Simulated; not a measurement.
`CN(C)c1cc2sc(-c3cc4sc(-c5cc6sc(-c7cc8sc(C#N)cc8s7)cc6s5)cc4s3)cc2s1`. Charge 0, multiplicity 1. Geometry r2SCAN-D4/def2-SVP; atoms count from 1.

Cartesian coordinates in Å:
```
C 1.883 9.361 -6.652
N 1.076 9.377 -5.450
C 0.867 10.635 -4.766
C 0.962 8.203 -4.757
C 1.401 6.937 -5.137
C 1.045 5.968 -4.167
S 1.276 4.258 -4.021
C 0.455 4.229 -2.455
C 0.305 2.989 -1.752
C 0.694 1.712 -2.154
C 0.376 0.740 -1.183
S 0.579 -0.977 -1.060
C -0.183 -0.999 0.532
C -0.327 -2.239 1.237
C 0.024 -3.519 0.815
C -0.268 -4.489 1.796
S -0.083 -6.208 1.910
C -0.781 -6.221 3.530
C -0.921 -7.451 4.261
C -1.368 -7.612 5.570
C -1.374 -8.970 5.953
S -1.799 -9.824 7.397
C -1.376 -11.360 6.646
C -1.511 -12.560 7.373
N -1.624 -13.550 7.983
C -0.933 -11.212 5.335
C -0.933 -9.857 4.952
S -0.512 -8.991 3.509
C -1.137 -4.941 3.950
C -0.844 -3.972 2.972
S -1.023 -2.249 2.860
C -0.574 0.277 0.934
C -0.256 1.250 -0.034
S -0.457 2.971 -0.158
C 0.030 5.500 -2.081
C 0.365 6.469 -3.048
S 0.146 8.193 -3.186
H 2.954 9.166 -6.443
H 1.522 8.581 -7.341
H 1.794 10.330 -7.159
H -0.090 10.613 -4.217
H 1.673 10.875 -4.044
H 0.805 11.444 -5.506
H 1.948 6.730 -6.055
H 1.180 1.512 -3.111
H 0.467 -3.723 -0.161
H -1.663 -6.780 6.209
H -0.631 -12.055 4.714
H -1.592 -4.734 4.920
H -1.067 0.476 1.888
H -0.501 5.698 -1.147
```

Single mean-field runs in def2-SVP are fitted with def2-universal-jkfit.

Question: Estimate the Mulliken populations of the heavy atoms from the PBE0/def2-SVP orbitals of the program.

Answer: 
```json
{"atom": "C1", "charge (e)": "0.06"}
{"atom": "N2", "charge (e)": "-0.38"}
{"atom": "C3", "charge (e)": "0.05"}
{"atom": "C4", "charge (e)": "0.03"}
{"atom": "C5", "charge (e)": "-0.06"}
{"atom": "C6", "charge (e)": "-0.06"}
{"atom": "S7", "charge (e)": "0.13"}
{"atom": "C8", "charge (e)": "-0.11"}
{"atom": "C9", "charge (e)": "-0.09"}
{"atom": "C10", "charge (e)": "-0.04"}
{"atom": "C11", "charge (e)": "-0.05"}
{"atom": "S12", "charge (e)": "0.14"}
{"atom": "C13", "charge (e)": "-0.10"}
{"atom": "C14", "charge (e)": "-0.09"}
{"atom": "C15", "charge (e)": "-0.04"}
{"atom": "C16", "charge (e)": "-0.05"}
{"atom": "S17", "charge (e)": "0.16"}
{"atom": "C18", "charge (e)": "-0.11"}
{"atom": "C19", "charge (e)": "-0.10"}
{"atom": "C20", "charge (e)": "-0.01"}
{"atom": "C21", "charge (e)": "-0.06"}
{"atom": "S22", "charge (e)": "0.21"}
{"atom": "C23", "charge (e)": "-0.27"}
{"atom": "C24", "charge (e)": "-0.08"}
{"atom": "N25", "charge (e)": "0.01"}
{"atom": "C26", "charge (e)": "0.07"}
{"atom": "C27", "charge (e)": "-0.06"}
{"atom": "S28", "charge (e)": "0.16"}
{"atom": "C29", "charge (e)": "-0.01"}
{"atom": "C30", "charge (e)": "-0.06"}
{"atom": "S31", "charge (e)": "0.15"}
{"atom": "C32", "charge (e)": "-0.03"}
{"atom": "C33", "charge (e)": "-0.06"}
{"atom": "S34", "charge (e)": "0.14"}
{"atom": "C35", "charge (e)": "-0.03"}
{"atom": "C36", "charge (e)": "-0.06"}
{"atom": "S37", "charge (e)": "0.09"}
```
Mulliken values and Mayer orders depend strongly on the basis.

Question: And the Mayer bond orders between bonded heavy atoms (over 0.3, the first 40 of 44)?

Answer: C1–N2 0.99 (1.45 Å); N2–C3 0.98 (1.45 Å); N2–C4 1.16 (1.37 Å); C4–C5 1.45 (1.39 Å); C4–S37 1.10 (1.77 Å); C5–C6 1.25 (1.42 Å); C6–S7 1.09 (1.73 Å); C6–C36 1.42 (1.40 Å); S7–C8 1.08 (1.77 Å); C8–C9 1.22 (1.43 Å); C8–C35 1.48 (1.39 Å); C9–C10 1.48 (1.39 Å); C9–S34 1.10 (1.77 Å); C10–C11 1.30 (1.41 Å); C11–S12 1.08 (1.73 Å); C11–C33 1.40 (1.41 Å); S12–C13 1.09 (1.77 Å); C13–C14 1.22 (1.43 Å); C13–C32 1.48 (1.39 Å); C14–C15 1.48 (1.39 Å); C14–S31 1.10 (1.77 Å); C15–C16 1.30 (1.41 Å); C16–S17 1.08 (1.73 Å); C16–C30 1.39 (1.41 Å); S17–C18 1.09 (1.76 Å); C18–C19 1.18 (1.44 Å); C18–C29 1.50 (1.39 Å); C19–C20 1.51 (1.39 Å); C19–S28 1.11 (1.76 Å); C20–C21 1.29 (1.41 Å); C21–S22 1.09 (1.73 Å); C21–C27 1.38 (1.41 Å); S22–C23 1.09 (1.76 Å); C23–C24 1.23 (1.41 Å); C23–C26 1.48 (1.39 Å); C24–N25 2.94 (1.17 Å); C26–C27 1.30 (1.41 Å); C27–S28 1.07 (1.73 Å); C29–C30 1.31 (1.41 Å); C30–S31 1.07 (1.74 Å).
